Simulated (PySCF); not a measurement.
F$_{3}$Ga, charge -1, doublet, geometry from GFN2-xTB (such geometries of metal compounds can be far from the true shape) (a state made from the parent by changing its charge; the spin is typed, not shown lowest) (a gas-phase anion, which may not be bound at this level). Base run: CASSCF(5,5)/cc-pVDZ run with PySCF.

Here is a job for PySCF.
```python
from pyscf import gto, scf, mcscf
import numpy

mol = gto.M(
    atom='''
Ga   -0.00000000   -0.00000000    0.00000000
F    -1.68218452   -1.08105405    0.08047305
F    -0.02702126    1.83493895   -0.79822767
F     1.70920578   -0.75388490    0.71775462
''',
    basis='cc-pvdz',
    charge=-1,
    spin=1,
    verbose=4,
)

mf = scf.ROHF(mol)
mf.kernel()
mc = mcscf.CASSCF(mf, 5, 5)
mc.fix_spin_(ss=0.75)
mc.kernel()
occ = numpy.linalg.eigvalsh(mc.fcisolver.make_rdm1(mc.ci, mc.ncas, mc.nelecas))[::-1]
ss = mc.fcisolver.spin_square(mc.ci, mc.ncas, mc.nelecas)[0]
print('natural occupations', occ.round(4), ' <S^2>', round(ss, 4))
```

Variants of this job, named by their change:

```tsv
change	ΔE vs base (kcal/mol)	natural occupations	<S^2> of the state	core-seconds (rough)	outcome
base	0.000	1.98 1.98 1.00 0.02 0.02	0.75	10	converged
orbitals = fixed (CASCI)	___	2.00 2.00 1.00 0.00 0.00	0.75	2	converged
orbitals = fixed (CASCI); correction = SC-NEVPT2	-388.3	2.00 2.00 1.00 0.00 0.00	0.75	3	converged
active space = 5 electrons, 4 orbitals	22.41	2.00 1.99 1.00 0.01	0.75	30	converged
active space = 5 electrons, 6 orbitals	___	___	0.75	20	converged
solver = newton	0.000	1.98 1.98 1.00 0.02 0.02	0.75	9	converged
state_average = 2 states	___	-	-	30	converged
active space = 9 electrons, 8 orbitals	-	-	-	-	not converged
fix_spin_ = off	0.000	1.98 1.98 1.00 0.02 0.02	0.75	10	converged
correction = SC-NEVPT2	-379.3	1.98 1.98 1.00 0.02 0.02	0.75	10	converged
active space = 9 electrons, 9 orbitals	-52.83	1.99 1.98 1.98 1.98 1.00 0.02 0.02 0.02 0.01	0.75	20	converged
```

What belongs in the gaps?


- orbitals = fixed (CASCI), ΔE vs base (kcal/mol): 32.60
- active space = 5 electrons, 6 orbitals, ΔE vs base (kcal/mol): -2.58
- active space = 5 electrons, 6 orbitals, natural occupations: 1.98 1.98 1.00 0.02 0.02 0.00
- state_average = 2 states, ΔE vs base (kcal/mol): 18.19

Active orbitals are taken around the Fermi level unless the row says otherwise; CASSCF can end in different local minima, and two programs can end on different orbitals. State-averaged rows give the lowest state.

Open shells are given as the SCF converged; they aren't shown to be the lowest states, and a large step between rows can be another state.

A gas-phase anion may not be bound at this level; its values then depend on the basis.
